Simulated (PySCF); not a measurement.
Compound: C₃H₈B (charge -1).
SMILES with atom numbers: `[CH2:1]=[CH:2][BH2-:3][CH3:4]` (hydrogens: H5, H6 on C1; H7 on C2; H8, H9 on B3; H10, H11, H12 on C4)

Structure used (PBE0-D3(BJ)/def2-SVP), in Å, numbered top down from 1:
```
atom  x, y, z in Å
C1     1.9760    0.0908    0.5579
C2     0.6451   -0.0165    0.7100
B3    -0.4526   -0.6469   -0.2906
C4    -1.6431    0.4413   -0.6263
H5     2.6404    0.5385    1.3140
H6     2.4671   -0.2813   -0.3525
H7     0.2628    0.3975    1.6658
H8    -0.9641   -1.6435    0.2834
H9     0.1010   -1.0421   -1.3435
H10   -2.4291    0.0129   -1.2781
H11   -1.2598    1.3433   -1.1442
H12   -2.1588    0.8045    0.2864
```

All values: PBE0/pcSseg-1 (PySCF, non-relativistic), on one gas-phase PBE0-D3(BJ)/def2-SVP geometry that isn't relaxed in the solvent. The solvent is an IEF-PCM continuum (cavity from Bondi-type radii × 1.2). Specific hydrogen bonds and non-electrostatic terms are outside this model.

```tsv
run	E − E(gas) (kcal/mol)	HOMO (eV)	HOMO–LUMO gap (eV)
gas	0.00	-1.59	7.10
P	-43.95	-5.28	7.25
Q	-49.88	-5.75	7.28
```

Q: The runs were made in chloroform and dichloromethane. Which run belongs to which solvent?

A: P = chloroform, Q = dichloromethane. The dielectric constants are 4.711 (chloroform), 8.93 (dichloromethane), and the energy falls further as ε rises. In this model the ground state sees the solvent through ε alone.

Q: How constant is the ratio of the lowering to 1 − 1/ε?

A: 
```
        solvent  1 − 1/ε  E − E(gas) (kcal/mol)  ratio (kcal/mol)  polarisation term (kcal/mol)
     chloroform    0.788                 -43.95             -55.8                        -44.74
dichloromethane    0.888                 -49.88             -56.2                        -51.00
```

The ratio changes by +0.7 % in size from chloroform to dichloromethane. The polarisation term is half the interaction of the solute with the induced surface charges.

Timing: 3 timed runs behind this (PBE0/pcSseg-1 NMR shielding; inputs of 12 atoms) needed 6.4 to 23 s of wall time each, on one thread (processor not recorded).
